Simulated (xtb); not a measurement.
C2H3O, doublet, geometry from GFN2-xTB.

The xtb input:
```
$ xtb coord --gfn 1 --uhf 1 --json

# file coord
$coord
      2.0798370514       0.4653226082      -0.7589850842  o
      0.0771135248       0.6761886616       0.3890662443  c
     -0.2578340624       2.3363117204       1.6098551155  h
     -1.9151049008      -1.0909345265       0.2794272825  c
     -3.6340593290      -0.8143866386       1.3253132893  h
     -1.7188548397      -2.7560307208      -0.8742488347  h
$end
```

Task: What dipole moment does GFN1-xTB (xtb) give?

Result: 4.22 D

Task: What partial charges in atom order does GFN1-xTB give?

Result: O1 -0.48, C2 0.36, H3 0.01, C4 -0.02, H5 0.05, H6 0.07
